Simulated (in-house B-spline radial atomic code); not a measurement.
# Binding energies in Bk⁶⁺

NIST's tabulated ground configuration is [Rn] 5f5; each binding energy is the energy of the ion with one electron taken from that subshell, relaxed, less that of the parent. Computed with a B-spline radial code for spherical atoms: Dirac-Hartree-Fock, average of configuration, Fermi nucleus of rms radius 5.81532 fm. Energies include first-order Breit, QED and recoil terms.

```tsv
subshell	X-ray name	binding energy (eV)	-ε (eV)	relaxation (eV)
1s	K	131644	132640.2	107.7
2s	L1	25362.7	25553.3	63.6
2p1/2	L2	24466.6	24664.3	69.8
2p3/2	L3	19530.9	19663.1	62.6
3s	M1	6651.8	6714.6	35.4
3p1/2	M2	6245.3	6309.2	37.1
3p3/2	M3	5082.9	5129.9	33.1
3d3/2	M4	4452.8	4499.9	37.1
3d5/2	M5	4227.2	4269.9	35.8
4s	N1	1852.4	1875.1	15.9
4p3/2	N3	1351.6	1368.6	14.1
4d3/2	N4	1056.6	1072.6	14.5
4d5/2	N5	999.9	1014.6	13.9
5s	O1	500.6	508.0	5.8
5p1/2	O2	422.8	429.7	5.5
5p3/2	O3	344.2	349.3	4.5
5d3/2	O4	226.7	230.7	3.9
5d5/2	O5	214.6	218.3	3.7
6s	P1	140.9	142.2	0.9
6p1/2	P2	113.1	114.2	0.8
6p3/2	P3	96.45	97.11	0.57
5f	-	89.35	91.28	2.11
```

Relaxation = -ε minus the binding energy without Breit, QED and recoil terms.

Emission lines follow as differences of binding energies, with λ = 12398.42 eV·Å / E:

```csv
line,holes,energy (eV),wavelength (Å)
K-L3,1s → 2p3/2,112113.1,0.11059
K-L2,1s → 2p1/2,107177.4,0.11568
K-M3,1s → 3p3/2,126561.1,0.097964
L3-M5,2p3/2 → 3d5/2,15303.7,0.81016
L2-M4,2p1/2 → 3d3/2,20013.8,0.61949
L1-M3,2s → 3p3/2,20279.8,0.61137
L3-M1,2p3/2 → 3s,12879.1,0.96268
L2-N4,2p1/2 → 4d3/2,23410.0,0.52962
```

**Question.** What screening constant σ does Moseley's law, E = (3/4)·13.6057 eV·(Z - σ)², need for K-L3?

**Answer.** σ = -7.82.

Moseley's non-relativistic formula needs a falling, then negative, screening constant for heavy elements, because relativity binds the 1s electron more strongly than the formula allows.

**Question.** What does it cost to remove both a 2s and a 6p3/2 electron?

**Answer.** 25477 eV, which is 17.52 eV more than the two single binding energies together.

**Question.** What does it cost to remove both a 3d5/2 and a 4p3/2 electron?

**Answer.** 5633.1 eV, which is 54.25 eV more than the two single binding energies together.

**Question.** What does it cost to remove both a 3p1/2 and a 4s electron?

**Answer.** 8157.1 eV, which is 59.39 eV more than the two single binding energies together.

Timing: 39 timed runs behind this took 1.6 to 2.2 s of wall time each (median 1.7 s), on one thread (processor not recorded).
